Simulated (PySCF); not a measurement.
# How methods differ on the ionisation energy of Rn⁴⁰⁺

Rn⁴⁰⁺ [Kr] 4d10 (1S) → Rn⁴¹⁺ [Kr] 4d9 (2D), as a difference of total energies. All numbers are calculated (PySCF 2.14, the spin-free X2C one-electron Hamiltonian (Gaussian nucleus), in an even-tempered Gaussian basis (18 s from 4.3 bohr⁻², ratio 2.5; 14 p from 5.6 bohr⁻², ratio 2.5; 9 d from 5.6 bohr⁻², ratio 2.5; 4 f from 29 bohr⁻², ratio 2.7; 3 g from 43 bohr⁻², ratio 2.7)). The calculations carry no spin-orbit coupling.

```json
{"method": "UHF", "ionisation energy (eV)": "2048.6"}
{"method": "B97-3", "ionisation energy (eV)": "2049.3"}
{"method": "PBEsol", "ionisation energy (eV)": "2048.4"}
```

Breit and QED terms and the two-electron picture change are absent.

The reference lies between the lowest fine-structure levels, while these numbers refer to the centres of the terms.

For comparison: 2033 ± 4 eV (theoretical estimate listed by NIST; NIST Atomic Spectra Database, ionization energies).
